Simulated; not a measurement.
Kinetic energies: the exact non-interacting value of the Kohn-Sham orbitals and orbital-free approximations, as 100 (|E| - |E exact|)/|E exact|, negative where the magnitude is too small. Species: Ca [Ar] 4s2; Rn75+ [Ne] 3s1. All-electron calculation, non-relativistic Kohn-Sham, exchange-only LDA, spin-polarised, spherical densities, point nucleus. Program: a radial shooting solver on a logarithmic mesh with Libxc functionals. Every spin shell is full or empty, so the densities are truly spherical. Functionals are evaluated on that one density, not self-consistently.

| functional | Ca | Rn75+ |
|---|---|---|
| exact (hartree) | 674.160 | 14380.8 |
| Thomas-Fermi | -6.96 | -6.15 |
| von Weizsacker | -43.43 | -46.21 |
| TF + vW | +49.61 | +47.63 |
| TF + vW/9 | -0.67 | -0.18 |
| TF + vW/5 | +4.36 | +4.60 |
| LC94 | +0.06 | +0.50 |
| APBEK | +0.18 | +0.57 |
| revAPBEK | +0.49 | +0.86 |
| Perdew 92 | -0.66 | -0.16 |
| Thakkar | -0.23 | +0.11 |
| Pearson | -1.42 | -0.99 |
| PG1 | +22.34 | +21.95 |
| DePristo-Kress | -0.01 | +0.45 |
| Ernzerhof | -0.16 | +0.49 |

Cost: of two timed runs behind this, the shorter took 0.14 s of wall time and the longer 0.2 s, on one thread (processor not recorded).
